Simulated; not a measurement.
Reactions of `[O]=[Mo](=[S])([Cl])[Cl]`.

Calculated with an electronic-structure code (gas phase, PBE0-D4/def2-TZVP geometries, no zero-point term in ΔE). CBS: MP2 limit from def2 TZ/QZ plus the TZ coupled-cluster correction, frozen cores. Functionals use def2-TZVPP. def2 core potentials past Kr. For Mg, Mo outer-core shells are correlated without core-valence functions, which leaves a few kJ/mol of doubt a bond. One conformer a species, not always the lowest. Close contacts that the SMILES don't draw, and that count in the energies: Cl···Al 2.46 Å in `C[SiH2][AlH][CH2]Cl`.

```tsv
reaction	CCSD(T)/CBS(def2) (kcal/mol)
`[O]=[Mo](=[S])([Cl])[Cl]` + `C[SiH2]SCF` → `[CH3][Mo](=[O])(=[S])[Cl]` + `FCS[SiH2]Cl`	7.7
`[O]=[Mo](=[S])([Cl])[Cl]` + `[F][Mg][O][SiH3]` → `[O]=[Mo]([F])(=[S])[Cl]` + `[SiH3][O][Mg][Cl]`	?
`[O]=[Mo](=[S])([Cl])[Cl]` + `N[SiH2]C(F)[SiH3]` → `[NH2][Mo](=[O])(=[S])[Cl]` + `FC([SiH3])[SiH2]Cl`	0.5
`[O]=[Mo](=[S])([Cl])[Cl]` + `C[SiH2][AlH][CH2]O` → `[O]=[Mo]([OH])(=[S])[Cl]` + `C[SiH2][AlH][CH2]Cl`	-7.0
```

Q: Fill in the missing values. (Best estimate.)

A: Computed: `[O]=[Mo](=[S])([Cl])[Cl]` + `[F][Mg][O][SiH3]` → `[O]=[Mo]([F])(=[S])[Cl]` + `[SiH3][O][Mg][Cl]`: -0.3 kcal/mol.

Largest T1 diagnostic: 0.025, for `[CH3][Mo](=[O])(=[S])[Cl]`.

Wall-clock times of runs on species here (5 to 14 atoms): PBE0-D4/def2-TZVPP single point (13 runs), 2.3 to 6 s each; CCSD(T)/def2-TZVPP single point (13 runs), 69 s to 15 min each. They ran on 2 to 4 threads of various Arm Neoverse and Intel Xeon processors (where recorded). Some hosts were shared with other jobs. The program was a development build.
